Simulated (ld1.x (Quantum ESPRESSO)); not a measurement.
# Fr: ultrasoft pseudisation with PBE, scalar-relativistic reference atom.

* Element: Fr (Z = 87)
* Generator: ld1.x (Quantum ESPRESSO) 7.5
* Type: ultrasoft
* Functional: PBE
* Relativity: scalar-relativistic
* Frozen core: [Xe] 4f14 5d10 6s2
* Valence charge: 7
* Reference configuration: 6p6 6d1 7s0 7p0
* Partial waves: 7s (bound, empty): rcut 3.25, rcutus 4.25 bohr; 7s channel at 1.05 Ry: rcut 3.25, rcutus 4.25 bohr; 6p (bound): rcut 3.40, rcutus 3.75 bohr; 7p (bound, empty): rcut 3.40, rcutus 3.75 bohr; 6d (bound): rcut 3.85, rcutus 4.55 bohr; 6d channel at 4.45 Ry: rcut 3.85, rcutus 4.55 bohr; 5f channel at 0.1 Ry: rcut 3.35, rcutus 4.50 bohr
* Local potential: all-electron potential smoothed inside 4.20 bohr (lloc = -1)
* Core correction: a·sin(br)/r model core, default radius (core density twice the valence density)
* Augmentation charge: built from norm-conserving waves at rcut, not smoothed further

Poles of the logarithmic derivatives, all-electron (AE) and pseudo (PS). Narrow ghost or core levels that the grid stepped over were put in at their known energies. s: poles at -2.1, 0.4, 2.9 (AE) and 0.0, 0.3, 0.6, 3.5 (PS) Ry. p: poles at -0.9, 1.0, 3.8 (AE) and -0.9, 0.2, 2.0 (PS) Ry. d: poles at 0.3, 2.2 (AE) and 0.2, 1.6 (PS) Ry. f: poles at 0.6, 1.8, 4.1 (AE) and 0.7, 3.2 (PS) Ry. Test radius 4.97 bohr.

* Configuration tests: test run stopped at test 1 of 6 (negative rho)
* Lowest eigenvalue of the overlap operator: -1.51 (s channel); it is negative, so in a basis up to 400 Ry S is not positive definite and the file is unfit for use

A Bessel basis up to 400 Ry misses an occupied level by 0.41 Ry, so cutoffs and ghosts were not judged. Its overlap operator is not positive definite in a basis up to 400 Ry (lowest eigenvalue s -1.51), so the file is unfit for use: the generalised eigenproblem breaks down once the basis is large enough, and its test numbers describe a broken file.

The calculation behind this took 3.2 s on one thread (processor not recorded).
